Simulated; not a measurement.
The numbers below are computed, except where a source is named.
All-electron atom: U+ in [Rn] 5f3 7s2 (the NIST ground configuration).

Level of theory: scalar-relativistic Kohn-Sham, Wu-Cohen GGA, spin-unpolarised, spherical densities, point nucleus (a radial shooting solver on a logarithmic mesh with Libxc functionals).

Energy parts (hartree):
part                       energy
total                 -27977.2052
kinetic                32947.7559
electron-nucleus      -70841.8191
Hartree                10386.8239
exchange-correlation    -469.9658

Orbitals (lengths in bohr, moments of r in powers of bohr; r(max) is where P^2 peaks):
| orbital | occ. | eigenvalue (hartree) | <r> | r(max) |
|---|---|---|---|---|
| 1s | 2 | -4266.942 | 0.01364 | 0.008113 |
| 2s | 2 | -798.0152 | 0.05727 | 0.04826 |
| 2p | 6 | -662.6181 | 0.05340 | 0.04127 |
| 3s | 2 | -201.6817 | 0.1478 | 0.1366 |
| 3p | 6 | -164.1178 | 0.1521 | 0.1395 |
| 3d | 10 | -131.6313 | 0.1383 | 0.1140 |
| 4s | 2 | -51.59207 | 0.3201 | 0.3043 |
| 4p | 6 | -39.32836 | 0.3450 | 0.3254 |
| 4d | 10 | -27.01986 | 0.3581 | 0.3285 |
| 4f | 14 | -13.97255 | 0.3546 | 0.2855 |
| 5s | 2 | -11.67518 | 0.6667 | 0.6327 |
| 5p | 6 | -7.88572 | 0.7513 | 0.7035 |
| 5d | 10 | -3.90854 | 0.8835 | 0.7964 |
| 6s | 2 | -2.03416 | 1.468 | 1.347 |
| 6p | 6 | -1.12370 | 1.807 | 1.610 |
| 5f | 3 | -0.39284 | 1.459 | 1.061 |
| 7s | 2 | -0.36664 | 3.664 | 3.291 |
| 6d | 0 | -0.32227 | 2.871 | 2.316 |
| 7p | 0 | -0.20984 | 4.836 | 4.265 |

The highest occupied level is 7s at -9.977 eV. For comparison, the ionisation energy in NIST's Atomic Spectra Database is 11.6 eV (measured). In exact Kohn-Sham theory the highest level is minus the ionisation energy, but local and semilocal functionals leave it too shallow, through self-interaction and a potential that decays too fast; potentials with the right tail come closer. Summed over all electrons, <r^2> = 83.44 bohr^2, which gives a Langevin (diamagnetic) susceptibility term of -66.1 x 10^-6 cm^3/mol. The density falls to 0.001 e/bohr^3 at r = 4.96 bohr.

Beside tabulated values, note that spin-unpolarised runs miss the spin-polarisation part of the exchange energy of open shells, and scalar-relativistic runs lack spin-orbit coupling.

Timing: the run behind this needed 0.28 s (wall time) on one thread (processor not recorded).
